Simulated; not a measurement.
Cost and result for the atomization energy of CH7AsSSi, SMILES `C[As]([SiH3])S` (11 atoms, 10 bonds).

```xyz
11

C    -0.821    1.458   -0.137
As    0.579    0.290   -0.892
Si   -0.279   -1.743   -0.041
S     2.104    0.463    0.756
H    -1.014    1.239    0.913
H    -1.736    1.316   -0.717
H    -0.490    2.491   -0.239
H     0.674   -2.838   -0.350
H    -1.586   -2.022   -0.697
H    -0.487   -1.652    1.430
H     3.056    0.996   -0.027
```

The species carries charge 0 and has multiplicity 1. Correlated methods include outer-core shells of As, which these sets cover unevenly. Scalar relativity is left out up to krypton. Geometry: relaxed with PBE0-D4/def2-TZVP. It is one conformer, not always the lowest. Program: an electronic-structure code. All runs use 4 threads of an Intel Xeon Platinum 8259CL on a shared host. Times are those of one run each, without the atoms' runs, and a repeat can differ threefold. Electronic energies, without spin–orbit coupling; frozen cores. CCSD(T)/CBS adds CCSD(T) − MP2 in def2-TZVPP to the MP2 limit, and its time is that of the two runs behind it. T1 = 0.011. With those shells the extrapolation isn't a true limit.

CCSD(T)/CBS is a level of theory with its own doubt, some kJ/mol a heavy atom from the limit and from the frozen cores, so smaller differences don't rank the functionals.

```json
{"level": "LDA (SPW92)/def2-TZVPP", "functions": "261", "wall time": "2.4 s"}
{"level": "BLYP-D4/def2-TZVPP", "functions": "261", "wall time": "3.8 s"}
{"level": "BHLYP-D4/def2-TZVPP", "functions": "261", "wall time": "5.5 s"}
{"level": "r2SCANh-D4/def2-TZVPP", "functions": "261", "wall time": "7.5 s"}
{"level": "CAM-B3LYP-D4/def2-TZVPP", "functions": "261", "wall time": "7.5 s"}
{"level": "CCSD(T)/def2-SVP", "functions": "117", "wall time": "9 s"}
{"level": "B2PLYP/def2-TZVPP", "functions": "261", "wall time": "9.5 s"}
{"level": "PBE-QIDH/def2-TZVPP", "functions": "261", "wall time": "11 s"}
{"level": "B97M-V/def2-TZVPP", "functions": "261", "wall time": "12 s"}
{"level": "ωB97X-V/def2-TZVPP", "functions": "261", "wall time": "14 s"}
{"level": "MP2/def2-QZVPP", "functions": "496", "wall time": "36 s"}
{"level": "CCSD(T)/def2-TZVPP", "functions": "261", "wall time": "2.8 min"}
{"level": "CCSD(T)/CBS(def2)", "functions": "–", "wall time": "3.4 min"}
```

Question: What atomization energy does each give, and how far from CCSD(T)/CBS? (Best estimate.)

Answer: the program gave:
```tsv
level	atomization (kJ/mol)	difference from CCSD(T)/CBS	per bond
LDA (SPW92)/def2-TZVPP	3841.6	447.2	44.7
BLYP-D4/def2-TZVPP	3384.1	-10.3	-1.0
BHLYP-D4/def2-TZVPP	3333.1	-61.3	-6.1
r2SCANh-D4/def2-TZVPP	3385.0	-9.4	-0.9
CAM-B3LYP-D4/def2-TZVPP	3396.1	1.7	0.2
CCSD(T)/def2-SVP	3134.7	-259.7	-26.0
B2PLYP/def2-TZVPP	3341.5	-52.9	-5.3
PBE-QIDH/def2-TZVPP	3351.7	-42.7	-4.3
B97M-V/def2-TZVPP	3421.6	27.2	2.7
ωB97X-V/def2-TZVPP	3427.4	33.0	3.3
MP2/def2-QZVPP	3345.9	-48.5	-4.9
CCSD(T)/def2-TZVPP	3302.8	-91.6	-9.2
CCSD(T)/CBS(def2)	3394.4	0.0	0.0
```

From BLYP to BHLYP (50 % exact exchange), in def2-TZVPP and without D4, the atomization energy moves by −28.8 kJ/mol: exact exchange takes away binding that semilocal exchange gives to molecules. The D4 term adds +48.0 kJ/mol with B3LYP and +25.2 kJ/mol with PBE0; it sums over pairs of atoms, weighted by their polarisabilities, and B3LYP, whose exchange is more repulsive, gets the larger term. Leaving LDA and LC-ωPBE aside and taking each functional with its dispersion term where it has one, the values spread over 94.3 kJ/mol, from BHLYP-D4 to ωB97X-V. LDA lies +451.6 kJ/mol from PBE without D4, its usual overbinding.

B3LYP here is the variant with VWN-RPA as its local correlation; programs differ in this.
